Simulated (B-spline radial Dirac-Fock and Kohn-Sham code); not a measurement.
## Elastic scattering of 117 eV electrons by atomic mendelevium

These are calculated numbers from a radial atomic solver; the model is relativistic (Dirac) partial waves in the static field of the Dirac-Fock atom with Furness-McCarthy exchange, without polarisation or absorption potentials. Below a few hundred eV the neglected polarisation potential matters, most of all at small angles.

Input of the calculation (task.json; shells as n, l, electrons):

```json
{"items": [{
  "Z": 101,
  "q": 0,
  "cfg": [[1, 0, 2], [2, 0, 2], [2, 1, 6], [3, 0, 2], [3, 1, 6], [3, 2, 10], [4, 0, 2], [4, 1, 6], [4, 2, 10], [4, 3, 14], [5, 0, 2], [5, 1, 6], [5, 2, 10], [5, 3, 13], [6, 0, 2], [6, 1, 6], [7, 0, 2]],
  "A": 258,
  "rrms": 5.8921,
  "do": "elastic",
  "energies": [[117.0, 0]],
  "theta": [5, 10, 15, 20, 25, 30, 35, 40, 45, 50, 55, 60, 65, 70, 75, 80, 85, 90, 95, 100, 105, 110, 115, 120, 125, 130, 135, 140, 145, 150, 155, 160, 165, 170, 175]
}]}
```

Command: `python xray2_run.py task.json out`

```
θ (°)  dσ/dΩ (Å²/sr)  Sherman function
    5           34.1             0.004
   10           19.0             0.009
   15           8.12             0.016
   20           2.81             0.017
   25          0.707            -0.019
   30         0.0972            -0.415
   35          0.111            -0.343
   40          0.295            -0.061
   45          0.421             0.018
   50          0.412             0.069
   55          0.297             0.133
   60          0.149             0.255
   65         0.0436             0.612
   70         0.0167             0.513
   75         0.0604            -0.193
   80          0.134            -0.226
   85          0.188            -0.234
   90          0.196            -0.263
   95          0.159            -0.329
  100          0.109            -0.428
  105         0.0865            -0.412
  110          0.118            -0.176
  115          0.199            -0.020
  120          0.297             0.040
  125          0.361             0.068
  130          0.351             0.090
  135          0.261             0.120
  140          0.128             0.188
  145         0.0227             0.483
  150         0.0261            -0.190
  155          0.193            -0.103
  160          0.528            -0.058
  165          0.973            -0.034
  170           1.42            -0.020
  175           1.75            -0.009
```

The total elastic cross section is 7.97 Å², the first transport cross section 3.09 Å² and the second, weighted with (3/2) sin²θ, 2.53 Å². The mean deflection is ⟨1 − cos θ⟩ = 0.388, and 19 % of the collisions scatter beyond 90°.

On this grid of angles the cross section has minima near 30°, 70°, 105°, 145°, from interference among the few low partial waves with large phase shifts.

Phase shifts modulo π (rad) for κ = −1 to −5: 0.011, 0.455, 0.723, 0.348, 1.451.
